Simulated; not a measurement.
Problem. Coulomb parameter of the 6d shell of neutral darmstadtium in the model configuration [Rn] 5f14 6d9 7s1, as a second difference U = [E(n + 0.25) + E(n - 0.25) - 2 E(n)] / (0.25)^2 with all orbitals relaxed. "Bare": the charge of the atom changes with n. "Screened": the 7s shell takes up the change at fixed total charge, which measures U(6d,6d) + U(7s,7s) - 2 U(6d,7s). All-electron calculation, scalar-relativistic Kohn-Sham, BLYP, spin-unpolarised, spherical densities, point nucleus. Program: a radial shooting solver on a logarithmic mesh with Libxc functionals. Estimate both.

Solution. U(bare) = 8.608 eV, U(screened by 7s) = 0.374 eV, against the Slater integral F0(6d,6d) = 12.715 eV with frozen orbitals. The step up makes a negative ion, whose loosely bound charge lowers the bare value.

Timing: 5 timed runs behind this needed 0.16 to 0.17 s of wall time each (median 0.16 s), on one thread (processor not recorded).
